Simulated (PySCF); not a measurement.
fluoro(silyl)silane (FH₅Si₂), SMILES F[SiH2][SiH3]. Heavy atoms are numbered as in [SiH3:1][SiH2:2][F:3]. Hydrogens are named by the atom that carries them.

Geometry optimised at B3LYP-D3(BJ)/def2-TZVP.

The numbers are results of r2SCAN/def2-TZVPD in PySCF, not measurements.

Mulliken values depend strongly on the basis, most of all with diffuse functions as here. Atomic charges (e), one atom of each kind:

```csv
atom,IAO,Mulliken,meta-Löwdin
Si1 (SiH3),___,0.06,0.19
Si2 (SiH2),___,0.41,0.74
F3,-0.54,-0.30,-0.51
H on Si1,-0.10,-0.04,-0.07
H on Si2,___,-0.04,-0.11
```

**Question.** Complete the blanks. (Estimate from the structure and the level; the computed values follow.)

**Answer.** 
- Si1 (SiH3), IAO: 0.26
- Si2 (SiH2), IAO: 0.84
- H on Si2, IAO: -0.14
